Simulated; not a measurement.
Reactions of C₂H₉BSSi (`CB[SiH2]SC`).

Calculated with an electronic-structure code (gas phase, PBE0-D4/def2-TZVP geometries, no zero-point term in ΔE). CCSD(T)/CBS is the MP2 limit (def2-TZVPP, def2-QZVPP) plus CCSD(T) − MP2 in def2-TZVPP, frozen cores. This one scheme is used for every species. For Br outer-core shells are correlated without core-valence functions, which leaves a few kJ/mol of doubt a bond. Scalar relativity is left out up to krypton. Each species was taken in one conformer, which may not be the lowest.

**Question.** Order these by ΔE at CCSD(T)/CBS, lowest first. (Best estimate.)
A. `CB[SiH2]SC` → `BC` + `CS[SiH]`
B. `CB[SiH2]SC` + H₂O → `CS[SiH2]BO` + CH₄
C. `CB[SiH2]SC` + `BS` → `BS[SiH2]BC` + CH₃SH
D. `CB[SiH2]SC` + H₂ → `CB[SiH3]` + CH₃SH
E. `CB[SiH2]SC` + H₂O → `CS[SiH2]O` + `BC`
F. `CB[SiH2]SC` + HCl → `CB[SiH2]Cl` + CH₃SH
G. `CB[SiH2]SC` + `C=CBr` → `CB/C=C/Br` + `CS[SiH3]`

**Answer.** B (-1.35 eV), E (-1.14 eV), G (-0.49 eV), F (-0.34 eV), C (+0.07 eV), D (+0.44 eV), A (+1.47 eV).

Largest T1 diagnostic: 0.016, for `CS[SiH]`.

Wall times of runs on species here: PBE0-D4/def2-TZVP vibrational analysis (14 runs), 0.15 s to 4.3 min each. They ran on 2 to 4 threads of various AMD EPYC, Arm Neoverse and Intel Xeon processors (where recorded). Some shared hosts; development build.
